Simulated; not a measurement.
cis-PdBr2(phosphinine)2 (C10H10Br2P2Pd). Total charge 0; singlet. Geometry PBE-D4/def2-SVP; atoms count from 1.

Cartesian coordinates in Å:
```
Br 4.070 -1.772 -0.351
Br 2.447 -1.261 -3.501
C -1.603 -0.170 -1.065
C -2.775 0.355 -1.629
C -2.824 0.997 -2.877
C -1.692 1.169 -3.696
C -0.409 0.715 -3.370
C 1.999 -1.463 2.425
C 1.619 -1.145 3.733
C 0.796 -0.055 4.075
C 0.257 0.826 3.123
C 0.470 0.709 1.742
P -0.077 -0.115 -1.887
P 1.473 -0.532 1.062
Pd 1.896 -0.882 -1.121
H -1.638 -0.662 -0.080
H -3.713 0.256 -1.056
H -3.793 1.379 -3.233
H -1.821 1.689 -4.660
H 0.440 0.847 -4.058
H 2.669 -2.309 2.209
H 1.997 -1.788 4.546
H 0.569 0.117 5.138
H -0.371 1.659 3.480
H 0.015 1.437 1.051
```

In the def2 sets Pd takes a core potential; there is no spin–orbit coupling. Single mean-field runs in def2-TZVP are fitted with def2-universal-jkfit. The restricted singlet is unstable towards broken spin symmetry in Hartree–Fock (as tested in another run); at PBE0-D4/def2-TZVP this wasn't settled. Another isomer (singlet) lies 0.25 eV lower at PBE0-D4/def2-TZVP; other spin states weren't run for this one.

(1) Estimate the Mulliken populations from the PBE0/def2-TZVP orbitals of the program.

(2) And the Mayer bond orders between heavy atoms (over 0.3)?

Answers

(1) 
```json
{"atom": "Br1", "charge (e)": "-0.37", "d electrons": "–"}
{"atom": "Br2", "charge (e)": "-0.37", "d electrons": "–"}
{"atom": "C3", "charge (e)": "-0.17", "d electrons": "–"}
{"atom": "C4", "charge (e)": "-0.15", "d electrons": "–"}
{"atom": "C5", "charge (e)": "-0.07", "d electrons": "–"}
{"atom": "C6", "charge (e)": "-0.14", "d electrons": "–"}
{"atom": "C7", "charge (e)": "-0.15", "d electrons": "–"}
{"atom": "C8", "charge (e)": "-0.15", "d electrons": "–"}
{"atom": "C9", "charge (e)": "-0.14", "d electrons": "–"}
{"atom": "C10", "charge (e)": "-0.07", "d electrons": "–"}
{"atom": "C11", "charge (e)": "-0.15", "d electrons": "–"}
{"atom": "C12", "charge (e)": "-0.17", "d electrons": "–"}
{"atom": "P13", "charge (e)": "0.31", "d electrons": "–"}
{"atom": "P14", "charge (e)": "0.31", "d electrons": "–"}
{"atom": "Pd15", "charge (e)": "-0.08", "d electrons": "8.82"}
{"atom": "H16", "charge (e)": "0.17", "d electrons": "–"}
{"atom": "H17", "charge (e)": "0.14", "d electrons": "–"}
{"atom": "H18", "charge (e)": "0.14", "d electrons": "–"}
{"atom": "H19", "charge (e)": "0.14", "d electrons": "–"}
{"atom": "H20", "charge (e)": "0.18", "d electrons": "–"}
{"atom": "H21", "charge (e)": "0.18", "d electrons": "–"}
{"atom": "H22", "charge (e)": "0.14", "d electrons": "–"}
{"atom": "H23", "charge (e)": "0.14", "d electrons": "–"}
{"atom": "H24", "charge (e)": "0.14", "d electrons": "–"}
{"atom": "H25", "charge (e)": "0.17", "d electrons": "–"}
```
Mulliken values depend strongly on the basis.

(2) Br1–Pd15 0.79 (2.47 Å); Br2–Pd15 0.79 (2.47 Å); P13–Pd15 0.86 (2.25 Å); P14–Pd15 0.86 (2.25 Å); C3–C4 1.44 (1.40 Å); C3–P13 1.26 (1.73 Å); C4–C5 1.46 (1.40 Å); C5–C6 1.42 (1.41 Å); C6–C7 1.44 (1.40 Å); C7–P13 1.28 (1.73 Å); C8–C9 1.44 (1.40 Å); C8–P14 1.28 (1.73 Å); C9–C10 1.42 (1.41 Å); C10–C11 1.46 (1.40 Å); C11–C12 1.44 (1.40 Å); C12–P14 1.26 (1.73 Å).
